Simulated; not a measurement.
Consider the cleavage of the Al–B bond: `N[BH][Al]([Cl])[Cl]` + CH₃SH → `C[S][Al]([Cl])[Cl]` + `BN`.

Computed with an electronic-structure code on PBE0-D4/def2-TZVP structures; ΔE is electronic, products minus reactants. CCSD(T)/CBS is the MP2 limit (def2-TZVPP, def2-QZVPP) plus CCSD(T) − MP2 in def2-TZVPP, frozen cores. This one scheme is used for every species. Functionals use def2-TZVPP. One conformer a species, not always the lowest.

`N[BH][Al]([Cl])[Cl]`:

Cartesian coordinates in Å:
```
N -0.272 0.494 -1.400
B -0.584 -0.443 -0.429
Al 0.454 -0.284 1.409
Cl 0.246 -1.511 3.096
Cl 1.862 1.279 1.592
H 0.408 1.226 -1.270
H -0.706 0.510 -2.310
H -1.409 -1.271 -0.688
```

CH₃SH:

Cartesian coordinates in Å:
```
C 0.179 0.198 0.412
S -0.969 0.060 -0.975
H 0.152 -0.689 1.043
H -0.156 1.052 1.000
H 1.196 0.389 0.072
H -0.403 -1.010 -1.553
```

`C[S][Al]([Cl])[Cl]`:

Cartesian coordinates in Å:
```
C -0.870 0.248 1.140
S -0.960 0.607 -0.646
Al 0.881 -0.203 -1.403
Cl 1.304 -0.028 -3.430
Cl 2.245 -1.169 -0.155
H -1.805 -0.228 1.430
H -0.040 -0.413 1.383
H -0.756 1.186 1.680
```

`BN`:

Cartesian coordinates in Å:
```
B 0.564 -0.215 0.319
N -0.580 0.221 -0.328
H 0.719 0.064 1.473
H 1.367 -0.859 -0.291
H -0.775 0.024 -1.295
H -1.296 0.765 0.123
```

```json
{"species": "`N[BH][Al]([Cl])[Cl]`", "PBE0-D4 energy (Eh)": "-1243.97309"}
{"species": "CH₃SH", "PBE0-D4 energy (Eh)": "-438.53959"}
{"species": "`C[S][Al]([Cl])[Cl]`", "PBE0-D4 energy (Eh)": "-1600.59037"}
{"species": "`BN`", "PBE0-D4 energy (Eh)": "-81.96636"}
```

Problem. Work out ΔE.

Solution. ΔE = (-1600.59037) + (-81.96636) − (-1243.97309) − (-438.53959) = -0.04405 Eh = -1.20 eV. CCSD(T)/CBS gives -1.26 eV.

Largest T1 diagnostic among the species: 0.012.

From PBE to PBE0 (25 % exact exchange), in def2-TZVPP and without D4, ΔE moves by −0.05 eV. Leaving LDA and LC-ωPBE aside and taking each functional with its dispersion term where it has one, the values, not all of them listed here, spread over 0.15 eV, from BHLYP-D4 to PBE-D4. The D4 term adds −0.05 eV with B3LYP and −0.03 eV with PBE0; it sums over pairs of atoms, weighted by their polarisabilities, and B3LYP, whose exchange is more repulsive, gets the larger term.

B3LYP here is the variant with VWN-RPA as its local correlation; programs differ in this.

Wall times of runs on species here (6 to 8 atoms): PBE-D4/def2-TZVPP single point (4 runs), 0.4 to 11 s each; BHLYP-D4/def2-TZVPP single point (4 runs), 0.4 to 12 s each; LC-wPBE/def2-TZVPP single point (3 runs), 0.4 to 12 s each; PBE0-D4/def2-TZVP relaxation (4 runs), 2.7 to 98 s each; MP2/def2-QZVPP single point (2 runs), 24 to 41 s each; PBE0-D4/def2-TZVP vibrational analysis (4 runs), 7.5 s to 4.3 min each. They ran on 2 to 4 threads of various AMD EPYC, Arm Neoverse and Intel Xeon processors (where recorded). Some hosts were shared, so the times are rough. The program was a development build.
